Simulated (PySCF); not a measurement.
PBE against PBE0 for molecules with a metal or metalloid centre: dipole moment.

Values in D, from PySCF. Where two bases are given, the first is that of PBE. PBE0 is a level with its own limits.

| system | basis | PBE | PBE0 | PBE − PBE0 |
|---|---|---|---|---|
| COCCO[SiH3] singlet | def2-TZVP | 2.51 | 2.58 | -0.07 |
| CS[SiH2][SiH2]O[SiH3] singlet | def2-TZVP | 1.01 | 1.08 | -0.07 |
| C[Si](C)(C)[SiH2][SiH2]S singlet | def2-SVP | 1.69 | 1.77 | -0.08 |
| [SeH]C[SiH2][SeH] singlet | def2-TZVP | 1.44 | 1.50 | -0.06 |
| CO/C=[CH]\[GeH3] singlet | def2-TZVP | 2.55 | 2.59 | -0.04 |
| [GeH3][CH2]Cc1ccccc1 singlet | def2-SVP | 0.80 | 0.78 | 0.03 |
| OB(O)C[SiH2]O[SiH3] singlet | def2-TZVP | 1.78 | 1.79 | -0.01 |
| COc1ccc([SiH3])s1 singlet | def2-TZVP | 1.45 | 1.28 | 0.17 |
| O[SiH2][SiH3] singlet | def2-TZVP | 1.14 | 1.19 | -0.04 |
| CSC[SiH2]SC singlet | def2-TZVP | 2.35 | 2.43 | -0.08 |
| [GeH4] singlet | def2-TZVP | 0.00 | 0.00 | 0.00 |
| B[SiH2][SiH2]Cl singlet | def2-TZVP | 1.68 | 1.73 | -0.06 |
| F[Si](F)(F)[SiH2][Si](F)(F)F singlet | def2-TZVP | 2.60 | 2.81 | -0.21 |
| C=C[SiH2]F singlet | def2-TZVP | 1.94 | 2.05 | -0.11 |
| O[CH2][GeH3] singlet | def2-TZVP | 1.91 | 1.94 | -0.03 |
| BCCc1ccccc1 singlet | def2-SVP | 0.75 | 0.68 | 0.07 |
| C=CC[SiH2]SC singlet | def2-TZVP | 0.89 | 0.97 | -0.08 |
| F[Si](F)(F)/C=C\[Si](F)(F)F singlet | def2-TZVP | 3.56 | 3.78 | -0.22 |
| C[Si](C)(C)c1ccc(F)cc1 singlet | def2-SVP | 1.52 | 1.74 | -0.22 |
| F[SiH2]Br singlet | def2-TZVP | 1.30 | 1.43 | -0.13 |
| Nc1ccc([SiH3])cc1 singlet | def2-SVP | 3.11 | 2.90 | 0.20 |
| [GeH3][SiH2][SeH] singlet | def2-TZVP | 0.72 | 0.83 | -0.11 |
| CC(C)(C)[SiH2][SiH2]N singlet | def2-SVP | 0.88 | 0.88 | -0.01 |
| C#C[SiH2]SC singlet | def2-TZVP | 1.59 | 1.68 | -0.08 |

The mean difference from PBE0 is -0.05 D (median -0.06) and the mean absolute one 0.09 D (median 0.07); PBE lies above in 4 and below in 20 of 24 cases. It is closest for [GeH4] singlet (0.00), CC(C)(C)[SiH2][SiH2]N singlet (-0.01), OB(O)C[SiH2]O[SiH3] singlet (-0.01) and furthest off for F[Si](F)(F)/C=C\[Si](F)(F)F singlet (-0.22), C[Si](C)(C)c1ccc(F)cc1 singlet (-0.22), F[Si](F)(F)[SiH2][Si](F)(F)F singlet (-0.21).
